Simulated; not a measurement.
Calculated with an electronic-structure code (gas phase, PBE0-D4/def2-TZVP geometries, no zero-point term in ΔE). CBS: MP2 limit from def2 TZ/QZ plus the TZ coupled-cluster correction, frozen cores. Functionals use def2-TZVPP. B3LYP here is the variant with VWN-RPA as its local correlation; programs differ in this. For Ge, Se outer-core shells are correlated without core-valence functions, which leaves a few kJ/mol of doubt a bond. Scalar relativity is left out up to krypton. One conformer a species, not always the lowest.

Reaction (redistribution): `CC([SiH3])[SeH]` + `O[CH2][GeH2][OH]` → `[OH][GeH2][CH2][SiH3]` + `CC(O)[SeH]`

(1) Is it downhill or uphill in electronic energy at CCSD(T)/CBS, and by how much? (An estimate is asked.)

(2) What do these levels give: PBE-D4, B3LYP-D4, ωB97X-V, B2PLYP, MP2/def2-TZVPP, MP2/def2-QZVPP? (An estimate is asked.)

Largest T1 diagnostic among the species: 0.011.

Answers

(1) The calculation gave: Downhill: ΔE = -41.0 kJ/mol.

(2) Computed: PBE-D4 -40.4, B3LYP-D4 -38.1, ωB97X-V -41.0, B2PLYP -40.0, MP2/def2-TZVPP -41.5, MP2/def2-QZVPP -41.2 kJ/mol.

Wall-clock times of runs on species here (10 to 12 atoms): PBE-D4/def2-TZVPP single point (4 runs), 1.1 to 2.6 s each; PBE0-D4/def2-TZVP vibrational analysis (2 runs), 94 s to 2.6 min each. They ran on 4 threads of various AMD EPYC and Arm Neoverse processors. The hosts were shared with other jobs. The program was a development build.
